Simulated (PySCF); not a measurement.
Level of theory: core-valence-separated Tamm–Dancoff BHandHLYP/aug-pcX-1 (pcseg-1 on H, def2-SVPD on Cl) in PySCF, non-relativistic, gas phase, PBE0-D3(BJ)/def2-SVP geometry. No empirical shift is added; at this level the pattern usually sits a few eV under experiment.

Main lines of an unknown, eV (oscillator strength): C K: 282.8 (0.063), 282.8 (0.058), 286.2 (0.020), 286.3 (0.077), 286.3 (0.046); F K: 685.5 (0.028), 686.7 (0.006), 687.5 (0.005), 687.7 (0.003). Listed: the first five lines at most of each edge with a tenth or more of its strongest line's intensity; roots within 0.03 eV on the same or equivalent atoms are summed. Only the lowest roots were sought, and the top ones are left out.

**Question.** Which candidate gives them?
A. `FC/C=C\C(Cl)Cl`
B. `FC/C=C/C(Cl)Cl`
C. `F[C@@H]1C[C@H]1C(Cl)Cl`

**Answer.** B. 

- `FC/C=C/C(Cl)Cl`: C K: 282.8 (0.063), 282.8 (0.058), 286.2 (0.020), 286.3 (0.077), 286.3 (0.046); F K: 685.5 (0.028), 686.7 (0.006), 687.5 (0.005), 687.7 (0.003). First C line listed at 282.8 eV, hole on the alkene CH carbon (1s→π*); first F line listed at 685.5 eV, hole on the alkyl fluorine.
- `FC/C=C\C(Cl)Cl`: C K: 282.3 (0.062), 282.8 (0.051), 286.1 (0.071), 286.1 (0.016), 286.3 (0.057); F K: 685.0 (0.021), 686.3 (0.008), 686.6 (0.008), 687.4 (0.003), 687.8 (0.004). First C line listed at 282.3 eV, hole on the alkene CH carbon (1s→π*); first F line listed at 685.0 eV, hole on the alkyl fluorine.
- `F[C@@H]1C[C@H]1C(Cl)Cl`: C K: 286.2 (0.014), 286.3 (0.014), 286.3 (0.025), 286.4 (0.057), 286.5 (0.081); F K: 685.7 (0.031), 686.9 (0.005), 687.6 (0.004), 688.0 (0.005). First C line listed at 286.2 eV, hole on the three-membered-ring carbon; first F line listed at 685.7 eV, hole on the alkyl fluorine.

One conformer each; other structures than these candidates weren't tested.

The values belong to the conformer `[F:1][CH2:2]/[CH:3]=[CH:4]/[CH:5]([Cl:6])[Cl:7]`: F1–C2–C3–C4 0°, C3–C4–C5–Cl6 -119°.

Cost: 3 timed runs behind this (inputs of 12 atoms) took 42 to 51 s of wall time each, on one thread (processor not recorded).
